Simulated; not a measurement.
Saddle point of C$_{2}$H$_{10}$BN, singlet (CH₆BN ([BH2][NH][CH3]) + CH₄ → CH₅B ([BH2][CH3]) + CH₅N ([CH3][NH2]) (still joined by a long B–N bond); bonds formed: B1–C7, N2–H6; bonds broken: H6–C7; bonds weakened to dative contacts: B1–N2), PBE0-D4/def2-TZVP structure:

| atom | x (Å) | y (Å) | z (Å) |
| --- | --- | --- | --- |
| B1 | -0.4663 | 0.8582 | 0.1094 |
| N2 | 0.5644 | -0.0974 | 0.7956 |
| C3 | 0.1147 | -1.3773 | 1.2936 |
| H4 | -0.2541 | 2.0175 | 0.3398 |
| H5 | -1.6019 | 0.4686 | 0.1622 |
| H6 | 0.5541 | 0.1430 | -0.5456 |
| C7 | -0.0069 | 0.6579 | -1.6622 |
| H8 | 1.2343 | 0.3603 | 1.3928 |
| H9 | -0.4476 | -1.8931 | 0.5110 |
| H10 | 0.9602 | -2.0132 | 1.5700 |
| H11 | -0.5510 | -1.2803 | 2.1612 |
| H12 | -0.7910 | 1.3724 | -1.9139 |
| H13 | -0.2414 | -0.2826 | -2.1669 |
| H14 | 0.9324 | 1.0660 | -2.0469 |

Energies are electronic, without zero-point energy. Barriers and step energies count from the start structure reached by relaxing down the imaginary mode; all methods use the PBE0-D4 structures, on which another method's saddle can fall below an end. Program: an electronic-structure code. Basis: def2-TZVPP, with def2-QZVPP for the basis limit. Cores are frozen in the correlated methods. B3LYP uses VWN-RPA correlation. Extrapolation: Hartree–Fock as exp(−7.88 √X), correlation as X^−2.97.

| method | barrier (kcal/mol) | step energy (kcal/mol) |
| --- | --- | --- |
| SPW92 | ? | -0.09 |
| PBE-D4 | 46.09 | 7.33 |
| BLYP-D4 | 54.15 | 12.49 |
| r2SCAN-D4 | 49.43 | 7.92 |
| B97M-V | 54.21 | 9.20 |
| PBE0-D4 | 48.58 | 6.37 |
| B3LYP-D4 | ? | 11.42 |
| r2SCAN0-D4 | ? | 7.04 |
| BHLYP-D4 | 59.32 | 11.00 |
| CAM-B3LYP-D4 | 55.35 | 10.26 |
| wB97X-V | 53.24 | 8.24 |
| wB97M-V | 53.10 | 8.47 |
| B2PLYP | 56.10 | 11.28 |
| PBE-QIDH | 50.85 | 6.10 |
| RPA on PBE | 55.56 | 9.23 |
| HF | 72.82 | 17.51 |
| MP2 | 52.11 | 7.42 |
| CCSD | 57.27 | 9.03 |
| CCSD(T) | 54.72 | 8.21 |

Q: Fill in the withheld barriers. (Judge from chemistry; the value comes from the calculation.)

A: By the calculation: r2SCAN0-D4 50.84; SPW92 35.99; B3LYP-D4 55.55 kcal/mol. Each is the energy of the saddle less that of the start structure, by the same method.

For comparison, the barrier by CCSD(T) at an estimated basis limit (MP2 extrapolated from triple and quadruple zeta, plus CCSD(T) − MP2 in triple zeta) is 54.33 kcal/mol.

No T1 diagnostic of these runs exceeds 0.012.

Labels in which every atom is bracketed show which atoms are joined, not bond orders.

For scale, one of the runs: CCSD(T)/def2-TZVPP, 264 basis functions, launched by `dft run in.yaml --threads 4 --pin off --events-out ev --progress --plain --max-ram 9574MiB`. Hardware: 4 CPU threads of an Arm Neoverse V1, shared host. Wall time 2.2 min; peak host memory 6.8 GiB.
